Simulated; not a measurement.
A set of 12 reactions (substitution), with CCSD(T)/CBS values in kJ/mol:

```csv
reaction,ΔE
`C[CH2][GeH3]` + `[SH][Cd][Cl]` → `C[S][Cd][Cl]` + `[CH3][GeH3]`,16.8
`C[SiH2]C1CC1` + `OB(S)S` → `COB(S)S` + `[SiH3]C1CC1`,91.2
`CC(O)[O][AlH2]` + CH₃NH₂ → `CNC(C)O` + `[OH][AlH2]`,-13.4
`C[CH2][GeH3]` + `CB(O)F` → `CCOB(C)F` + GeH₄,63.0
`CS[SiH2]BCl` + `C[NH][GaH2]` → `C[N](C)[GaH2]` + `S[SiH2]BCl`,12.9
`[GeH3][CH2][TeH]` + `O[SiH3]` → `[SiH3]OC[TeH]` + GeH₄,82.5
`[CH3][AlH][GeH2][CH3]` + `[OH][Ti]([F])([SH])[Cl]` → `C[O][Ti]([F])([SH])[Cl]` + `[CH3][AlH][GeH3]`,56.6
`[F][GeH2][C]1=CC1` + HI → `IC1=CC1` + `[F][GeH3]`,52.5
`CB(S)CCl` + H–F → `CB(S)CF` + HCl,41.3
`C[CH](C)[In]([NH2])[NH2]` + `[OH][GaH][F]` → `CC(C)[O][GaH][F]` + `[NH2][InH][NH2]`,33.3
`N#CCC1CO1` + HCl → `ClCC1CO1` + `C#N`,48.6
`OC[CH2][SnH3]` + H–F → `F[CH2][SnH3]` + CH₃OH,87.6
```

Gas-phase electronic energies from the program, PBE0-D4/def2-TZVP geometries. CCSD(T)/CBS adds triple-zeta CCSD(T) − MP2 to the extrapolated MP2 energy (def2 sets, frozen cores). This one scheme is used for every species. Functionals use def2-TZVPP. B3LYP here is the variant with VWN-RPA as its local correlation; programs differ in this. def2 core potentials past Kr. For Cd, Ga, Ge, I, In, Sn, Te, Ti outer-core shells are correlated without core-valence functions, which leaves a few kJ/mol of doubt a bond. Scalar relativity is left out up to krypton. One conformer a species, not always the lowest.

Task: Give the mean, mean absolute and largest difference (level minus CCSD(T)/CBS, kJ/mol) for: PBE-D4, B3LYP-D4, ωB97M-V, PBE, r2SCAN, B3LYP, MP2/def2-TZVPP, SCS-MP2/def2-TZVPP, CCSD/def2-TZVPP, MP2/def2-QZVPP, SCS-MP2/def2-QZVPP, HF/CBS(def2), MP2/CBS(def2), CCSD/CBS(def2). (An estimate is asked.)

Result: the program gave:
```csv
level,mean,mean absolute,largest
PBE-D4,-6.1,7.6,-18.7
B3LYP-D4,-8.0,9.6,-21.4
ωB97M-V,-3.9,5.7,-14.9
PBE,-6.6,8.3,-22.5
r2SCAN,-5.7,7.7,-18.3
B3LYP,-8.8,10.8,-30.2
MP2/def2-TZVPP,2.7,4.3,9.3
SCS-MP2/def2-TZVPP,-1.7,2.2,-4.3
CCSD/def2-TZVPP,-2.1,4.5,-10.9
MP2/def2-QZVPP,3.8,5.5,11.4
SCS-MP2/def2-QZVPP,-0.4,1.5,-4.0
HF/CBS(def2),-9.3,13.8,-30.6
MP2/CBS(def2),4.8,6.7,13.0
CCSD/CBS(def2),0.0,1.5,-4.2
```

The largest T1 diagnostic in the set is 0.025, for `[OH][Ti]([F])([SH])[Cl]` (customary mark 0.02).

CCSD(T)/CBS is a level of theory with its own doubt, and the functionals carry their triple-zeta basis error, so these figures describe this set and don't rank the functionals.

Wall-clock times of runs on species here (2 to 17 atoms): PBE-D4/def2-TZVPP single point (44 runs), 0.2 to 24 s each on 2 to 4 threads, plus one NVIDIA H100 GPU for 4 of the runs; B97M-V/def2-TZVPP single point (29 runs), 0.45 to 39 s each on 2 to 4 threads, plus one NVIDIA H100 GPU for one of the runs; CCSD(T)/def2-QZVPP single point (11 runs), 0.75 to 87 s each on 2 threads, plus one NVIDIA H100 GPU for 4 of the runs; PBE0-D4/def2-TZVP vibrational analysis (28 runs), 1.2 s to 3.6 min each on 2 to 4 threads. They ran on various AMD EPYC, Arm Neoverse and Intel Xeon processors (where recorded). Some hosts and some GPUs were shared, and the program was a development build.
